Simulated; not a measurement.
One change: `O=C[SiH](O)S` becomes `O[SiH](S)[SiH2][SiH3]`.

PBE0-D4/def2-TZVP geometries, multiplicity 1. Each molecule was computed in one conformer, which needn't be the lowest.

```tsv
property	`O=C[SiH](O)S`
size of the dipole moment (ωB97M-V/def2-TZVPP) / D	1.13
HOMO energy (ωB97M-V/def2-TZVPP) / eV	-9.59
HOMO–LUMO gap (PBE0/def2-TZVPP) / eV	5.33
LUMO energy (PBE/def2-TZVPP) / eV	-3.12
LUMO energy (B3LYP/def2-TZVPP) / eV	-2.24
HOMO–LUMO gap (B3LYP/def2-TZVPP) / eV	4.88
```

Problem. What does the change do to each property? (Estimate.)

Solution. Computed: 
| property | `O[SiH](S)[SiH2][SiH3]` | shift |
| --- | --- | --- |
| size of the dipole moment (ωB97M-V/def2-TZVPP) / D | 1.58 | 0.45 |
| HOMO energy (ωB97M-V/def2-TZVPP) / eV | -9.77 | -0.18 |
| HOMO–LUMO gap (PBE0/def2-TZVPP) / eV | 7.16 | 1.83 |
| LUMO energy (PBE/def2-TZVPP) / eV | -1.30 | 1.82 |
| LUMO energy (B3LYP/def2-TZVPP) / eV | -0.65 | 1.59 |
| HOMO–LUMO gap (B3LYP/def2-TZVPP) / eV | 6.73 | 1.85 |

With PBE0 the HOMO falls by 0.30 eV and the LUMO rises by 1.54 eV, so the gap widens by about 1.84 eV. PBE moves the HOMO by -0.52 eV and ωB97M-V by -0.18 eV. Dipoles are sizes alone; their direction can turn.

B3LYP here is the variant with VWN-RPA as its local correlation; programs differ in this.

Positive LUMOs are unbound, so they and the gaps depend on the basis.

Wall times of runs on species here (9 to 13 atoms): PBE0-D4/def2-TZVPP single point (2 runs), 2 to 6 s each; B97M-V/def2-TZVPP single point, 10 s; PBE0-D4/def2-TZVP relaxation (2 runs), 26 s to 1.7 min each; PBE0-D4/def2-TZVP vibrational analysis, 2.6 min. They ran on 4 threads of Intel Xeon Platinum 8488C or virtual AMD Turin. The hosts were shared with other jobs. The program was a development build.
